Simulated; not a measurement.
`C[SiH](C)[SiH2]F` + `BN` → `BN[SiH](C)C` + `F[SiH3]` at 298.15 K and 1 bar (cleavage of the Si–Si bond).

Gas-phase electronic energies from the program, PBE0-D4/def2-TZVP geometries. CCSD(T)/CBS adds triple-zeta CCSD(T) − MP2 to the extrapolated MP2 energy (def2 sets, frozen cores). This one scheme is used for every species. Each species was taken in one conformer, which may not be the lowest.

| species | CCSD(T)/CBS energy (Eh) | H − E (kJ/mol) | S (J/(mol·K)) |
| --- | --- | --- | --- |
| `C[SiH](C)[SiH2]F` | -759.55313 | 295.2 | 388.8 |
| `BN` | -81.93499 | 137.2 | 228.1 |
| `BN[SiH](C)C` | -450.78732 | 342.7 | 366.5 |
| `F[SiH3]` | -390.72345 | 82.6 | 238.5 |

H − E and S are ideal-gas, rigid-rotor, harmonic terms from PBE0-D4/def2-TZVP, for one conformer and one mirror image of each species. 1 Eh = 2625.50 kJ/mol, R = 8.31446 J/(mol·K).

Q: By hand: ΔE, ΔH, ΔS and ΔG.

A: ΔE = (-450.78732) + (-390.72345) − (-759.55313) − (-81.93499) = -0.02265 Eh = -59.5 kJ/mol. Δ(H − E) = 342.7 + 82.6 − 295.2 − 137.2 = -7.1, so ΔH = -66.6 kJ/mol. ΔS = 366.5 + 238.5 − 388.8 − 228.1 = -11.9 J/(mol·K). ΔG = -66.6 − 298.15 × (-11.9)/1000 = -63.1 kJ/mol.

Q: By hand: the equilibrium constant, and the temperature at which ΔG would vanish if ΔH and ΔS stayed fixed.

A: log₁₀ K = −ΔG/(RT ln 10) = 11.1. ΔG = 0 at ΔH/ΔS = 5597 K, far beyond where these terms or the molecules hold.

The number of gas molecules stays the same, so ΔS is small and ΔH decides. A doubt of 5 kJ/mol in ΔE shifts log₁₀ K by 0.9 here. Other conformers and mirror images would add mixing entropy, several J/(mol·K) or more a flexible species. Modes under 60 cm⁻¹, often nearly free rotors, make the harmonic entropy too high. These are equilibria of isolated gas molecules and say nothing of rates. Largest T1 diagnostic: 0.012 (customary marks: 0.02 for closed shells, 0.045 for open ones).

Wall times of runs on species here (5 to 15 atoms): PBE0-D4/def2-TZVP relaxation (4 runs), 2.8 to 58 s each; PBE0-D4/def2-TZVP vibrational analysis (4 runs), 7.5 s to 6.3 min each. They ran on 2 to 4 threads of Arm Neoverse N1 or Arm Neoverse V2 (where recorded). Some hosts were shared, so the times are rough. The program was a development build.
